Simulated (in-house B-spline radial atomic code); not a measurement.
RPA and G0W0 on CAM-B3LYP: Rn³⁺

Configuration [Xe] 4f14 5d10 6s2 6p3, highest spin, mean-field start CAM-B3LYP. Computed with an all-electron radial atomic-structure program (B-spline basis): all electrons, scalar-relativistic (spin-free one-electron X2C), finite nucleus, each spin shell either full or empty, empty states to l = 9 with an (l + 1/2)⁻⁴ tail; G0W0 by contour deformation at full frequency.

Without the two-electron picture change, the correlation of inner shells comes somewhat too large for so heavy an element.

Spin-orbit coupling, left out, splits p levels strongly here.

Command:
```bash
python run_gw.py task.json out
```
Settings (radii: box in bohr, nucleus in fm):
```
Z                        86
electrons                83
configuration            [Xe] 4f14 5d10 6s2 6p3
hamiltonian              x2c
method                   camb3lyp
lmax                     9
rms_radius               5.6915
spin_polarised           True
box_radius               14.14
intervals                67
```

Run time, properties included: 10 s on 1 thread of Arm Neoverse V1 (shared host).

Energies (hartree):

```tsv
term	value
mean-field total	-23561.74577
Hartree-Fock functional on these orbitals	-23554.01498
direct second order	-8.2974
second-order exchange	2.0537
SOSEX correction	1.9484
```

Q: What is the RPA correlation energy, and what remains with SOSEX?

A: RPA gives -7.3746 hartree (-2.42 eV per electron); RPA + SOSEX gives -5.4261, and the second-order doubles -6.2437 hartree (no singles). SOSEX takes back 26 % of the RPA value.

Quasi-particle levels (eV):

| level | occupied | mean field | Σx - vxc | Σc | QP weight | G0W0 |
| --- | --- | --- | --- | --- | --- | --- |
| 6p up | yes | -38.44 | -2.17 | ? | ? | ? |
| 6s down | yes | -52.32 | -0.13 | -2.48 | 0.956 | -54.93 |
| 5d down | yes | -81.08 | -6.16 | 0.85 | 0.878 | -86.38 |
| 6p down | no | -31.00 | 4.22 | -2.28 | 0.958 | -29.063 |

G0W0 = mean field + (Σx - vxc) + Σc, with Σc (partial-wave tail included) taken at the quasi-particle energy. Only the outer levels were computed. Levels of low weight are left out.

Q: Where does G0W0 put 6p up?

A: At -41.33 eV, with Σc = -0.72 eV and a quasi-particle weight of 0.959. The tabulated removal energy is 36.9 ± 1.7 eV (NIST, tabulated theory); the calculation leaves out spin-orbit coupling, Breit and QED terms, and what these don't explain is the method's own error.
